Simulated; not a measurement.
Results of a calculation; reference values are marked as such.
Dispersion coefficients C6 (hartree bohr^6) between ground-configuration atoms and ions, from the Casimir-Polder integral (3/pi) of alpha_A(iw) alpha_B(iw). Level of theory: non-relativistic Kohn-Sham, LDA (Slater exchange, Perdew-Wang correlation), spin-unpolarised, spherical densities, point nucleus (a radial shooting solver on a logarithmic mesh with Libxc functionals). Response by self-consistent Sternheimer equations with the Hartree and adiabatic LDA kernel. For heavy and open-shell atoms this level of theory can miss by tens of per cent.

C6       Sb      K    Nd+     Br     Rn   La3+    Ti+     Cu
Sb    570.6
K      1094   3313
Nd+   710.2   1721  995.6
Br    313.6  530.8  367.8  180.4
Rn    495.8  848.4  584.7  284.0  447.5
La3+  147.0  214.4  162.7  90.07  141.5  50.85
Ti+   387.9  843.8  515.0  205.4  325.9  92.45  273.6
Cu    387.0  816.1  505.7  207.1  328.3  94.55  270.4  268.0

Static polarisabilities (bohr^3): Sb ([Kr] 4d10 5s2 5p3) 50.90, K ([Ar] 4s1) 260.5, Nd+ ([Xe] 4f4 6s1) 103.1, Br ([Ar] 3d10 4s2 4p5) 22.24, Rn ([Rn]) 35.86, La3+ ([Xe]) 7.946, Ti+ ([Ar] 3d2 4s1) 44.14, Cu ([Ar] 3d10 4s1) 41.62. The combination rule 2 Ca Cb / ((alpha_b/alpha_a) Ca + (alpha_a/alpha_b) Cb) gives 190.6 for La3+-K, against 214.4 from the integral.

Timing: 8 timed runs behind this took 0.24 to 0.82 s of wall time each (median 0.41 s), on one thread (processor not recorded).
